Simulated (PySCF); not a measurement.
Compound: CH6B3N3O.
Atom-mapped SMILES: `[O:1]=[CH:2][N:3]1[BH:4][NH:5][BH:6][NH:7][BH:8]1` (hydrogens: H9 on C2; H10 on B4; H11 on N5; H12 on B6; H13 on N7; H14 on B8)

Level: B3LYP/def2-SVPD in PySCF, non-relativistic, on one gas-phase PBE0-D3(BJ)/def2-SVP geometry that isn't relaxed in the solvent. The solvent is an IEF-PCM continuum (cavity from Bondi-type radii × 1.2), and excitations are vertical TDDFT with non-equilibrium linear response and a frozen core. The model holds no explicit solvent molecules, cavitation or dispersion.

Gas-phase singlets (H = HOMO, L = LUMO):

```
state  E (eV)  λ (nm)      f  leading configurations
   S1   4.813     258  0.001       H→L 90%, H→L+3 8%
   S2   6.210     200  0.000               H→L+1 98%
   S3   6.314     196  0.027  H-2→L 85%, H-1→L+1 12%
   S4   6.498     191  0.231               H-1→L 92%
   S5   6.710     185  0.000       H→L+3 86%, H→L 9%
```

Give the list for chloroform (ε = 4.711), n² = 2.09.

| state | E (eV) | λ (nm) | f | leading configurations | change by rank (eV) |
| --- | --- | --- | --- | --- | --- |
| S1 | 4.964 | 250 | 0.001 | H→L 92% | +0.151 |
| S2 | 6.142 | 202 | 0.032 | H-1→L 85%, H-2→L 8% | -0.068 |
| S3 | 6.388 | 194 | 0.346 | H-2→L 84%, H-1→L 11% | +0.074 |
| S4 | 6.546 | 189 | 0.001 | H→L+1 97% | +0.048 |
| S5 | 6.901 | 180 | 0.004 | H-3→L 80%, H→L+3 14% | +0.191 |

The ground-state energy changes by -0.212 eV from gas to chloroform. By how much does the total energy of gas-phase S1 change?

E(S1) = E(S0) + excitation energy, so it changes by -0.212 + 0.151 = -0.061 eV: it is lowered less than the ground state, which is what a blue shift means. This is the vertical state, with the slow part of the continuum still set for S0.

How do the frontier levels move from gas to chloroform?

```csv
orbital,gas (eV),solvent (eV),change (eV),"Löwdin shares, gas","Löwdin shares, solvent"
LUMO+2,-0.05,0.22,+0.27,"B6 33 %, B8 20 %, B4 12 %, H13 11 %","B6 31 %, B8 21 %, B4 18 %, H13 7 %"
LUMO+1,-0.49,-0.32,+0.17,"B8 33 %, N3 13 %, B4 12 %, N7 12 %","B8 34 %, N3 13 %, N7 12 %, B4 11 %"
LUMO,-1.26,-1.23,+0.03,"C2 22 %, O1 17 %, B6 14 %, B4 14 %","C2 25 %, O1 18 %, B4 14 %, B6 12 %"
HOMO,-7.61,-7.78,-0.17,"O1 67 %, C2 14 %, H9 8 %, N3 7 %","O1 65 %, C2 14 %, H9 8 %, N3 8 %"
HOMO-1,-8.42,-8.29,+0.13,"N3 35 %, O1 22 %, N7 14 %, C2 8 %","N7 40 %, N5 26 %, B4 8 %, B8 8 %"
HOMO-2,-8.53,-8.38,+0.15,"N5 39 %, N7 28 %, B4 8 %, B8 8 %","N3 34 %, N5 19 %, O1 19 %, C2 7 %"
HOMO-3,-9.39,-9.30,+0.09,"B4 26 %, H10 23 %, N3 10 %, N5 9 %","B4 24 %, H10 21 %, N3 10 %, N5 9 %"
```

The HOMO–LUMO gap goes from 6.35 to 6.55 eV. Rows go by rank; for HOMO-2 and HOMO-1 the atom shares or the degeneracy differ between the runs, so the row needn't follow one orbital.

Hardware: one thread of an Intel Xeon at 2.50 GHz, on a shared host. Cost: 71 s wall, 0.93 GiB resident at most. This is the whole response run at B3LYP/def2-SVPD in chloroform, SCF included.
